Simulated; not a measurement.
NiH2(phosphinine)2 (C10H12NiP2) was relaxed with PBE-D4 (def2-SVP) in these states: neutral singlet, neutral triplet. The geometries follow in no particular order.

A:

```xyz
25

Ni   -1.046   -0.678    0.712
H    -2.563   -1.084    1.223
H    -2.162   -1.831    1.104
P     0.297   -2.106   -0.204
C     0.901   -3.640    0.412
C     2.088   -4.223   -0.028
C     2.949   -3.651   -0.990
C     2.677   -2.410   -1.607
C     1.553   -1.630   -1.346
H     0.291   -4.158    1.170
H     2.375   -5.197    0.407
H     3.866   -4.192   -1.268
H     3.403   -2.032   -2.348
H     1.415   -0.674   -1.876
P    -1.560    1.402    0.411
C    -0.639    2.465   -0.652
C    -0.663    3.854   -0.543
C    -1.408    4.566    0.422
C    -2.210    3.920    1.389
C    -2.351    2.538    1.498
H    -0.034    1.988   -1.440
H    -0.062    4.435   -1.263
H    -1.361    5.666    0.422
H    -2.759    4.552    2.109
H    -2.997    2.120    2.286
```

B:

```xyz
25

Ni    0.000   -1.272   -1.384
H    -0.388   -2.124   -2.659
H     0.389   -2.473   -2.337
P     1.515   -1.193    0.061
C     1.670   -2.095    1.548
C     2.697   -1.897    2.478
C     3.726   -0.952    2.323
C     3.814   -0.116    1.195
C     2.897   -0.129    0.139
H     0.903   -2.858    1.752
H     2.698   -2.522    3.387
H     4.489   -0.864    3.110
H     4.656    0.595    1.141
H     3.039    0.569   -0.702
P    -1.511    0.166   -1.188
C    -1.543    1.814   -1.762
C    -2.586    2.711   -1.505
C    -3.729    2.391   -0.751
C    -3.927    1.115   -0.193
C    -3.021    0.057   -0.319
H    -0.680    2.154   -2.357
H    -2.505    3.731   -1.918
H    -4.495    3.164   -0.594
H    -4.854    0.938    0.379
H    -3.257   -0.908    0.155
```

Judge from the bond lengths which geometry belongs to which state (an estimate).

A is the neutral triplet (Ni1–H3 1.651 Å, Ni1–H2 1.651 Å, Ni1–P15 2.164 Å); B is the neutral singlet (Ni1–H3 1.582 Å, Ni1–H2 1.582 Å, Ni1–P15 2.096 Å).

The restricted singlet is unstable towards broken spin symmetry in Hartree–Fock (as tested in another run); at PBE-D4/def2-SVP this wasn't settled. At PBE0-D4/def2-SVP a singlet lies 1.09 eV below the neutral triplet. In the triplet, H2 and H3 lie 0.86 Å apart (atoms count from 1), so H2 has formed as a molecule. In the singlet, H2 and H3 lie 0.91 Å apart (atoms count from 1), so these atoms are partly bonded to each other.

Timing: of two timed runs behind this (PBE-D4/def2-SVP relaxation; inputs of 25 atoms), the shorter took 27 s of wall time and the longer 2.6 min, on 6 threads of Intel Xeon at 2.7 GHz. Launch command: `dft run in.yaml --threads 6 --pin off --events-out ev --progress --plain --max-ram 7833MiB`. The hosts were shared, and the program was a development build.
